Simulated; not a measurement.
C2H10GeN2, SMILES `C[NH][GeH2][NH]C`. Charge 0, multiplicity 1.

```csv
atom,x (Å),y (Å),z (Å)
C1,1.617,-0.091,-1.426
N2,1.614,0.136,0.004
Ge3,0.235,1.045,0.785
N4,-1.376,0.396,0.182
C5,-1.795,-0.934,0.569
H6,1.406,0.847,-1.946
H7,2.606,-0.424,-1.756
H8,0.876,-0.824,-1.772
H9,1.940,-0.661,0.530
H10,0.259,2.519,0.346
H11,0.452,0.867,2.306
H12,-2.132,1.064,0.203
H13,-2.130,-1.023,1.614
H14,-2.608,-1.286,-0.073
H15,-0.963,-1.631,0.435
```

(1) List the harmonic frequencies (cm⁻¹, unscaled) at PBE0-D4/def2-TZVP. (Best estimate.)

(2) Is this a minimum?

(3) Give the ideal-gas thermochemistry at 298.15 K and 1 bar (rigid rotor, harmonic oscillator; point group C1, symmetry number 1).

(4) And at 400, 500, 600, 800 and 1000 K?

## Answers

(1) The calculation gave: 49, 104, 118, 151, 178, 221, 315, 453, 487, 544, 637, 684, 724, 787, 848, 1086, 1095, 1136, 1138, 1141, 1144, 1390, 1396, 1452, 1456, 1484, 1489, 1508, 1509, 2106, 2155, 2981, 2999, 3058, 3066, 3095, 3102, 3599, 3613.

(2) Yes, all 39 modes are real.

(3) Zero-point energy 326.0 kJ/mol; H(298) − E = 351.2 kJ/mol; entropy 382.9 J/(mol·K), of which translation 170.0, rotation 114.3, vibration 98.5; G(298) − E = 237.0 kJ/mol. Modes under 100 cm⁻¹ are hindered rotations or soft bends, so the harmonic entropy is rough.

(4) 
```csv
T (K),H − E (kJ/mol),S (J/mol/K),G − E (kJ/mol)
400,365.8,424.9,195.8
500,382.9,462.9,151.4
600,402.2,498.1,103.3
800,446.6,561.7,-2.8
1000,496.7,617.5,-120.8
```

Wall times of runs on this molecule (15 atoms): PBE0-D4/def2-TZVP relaxation, 84 s; PBE0-D4/def2-TZVP vibrational analysis, 12 min. They ran on 4 threads of AMD EPYC 7571. The hosts were shared with other jobs. The program was a development build.
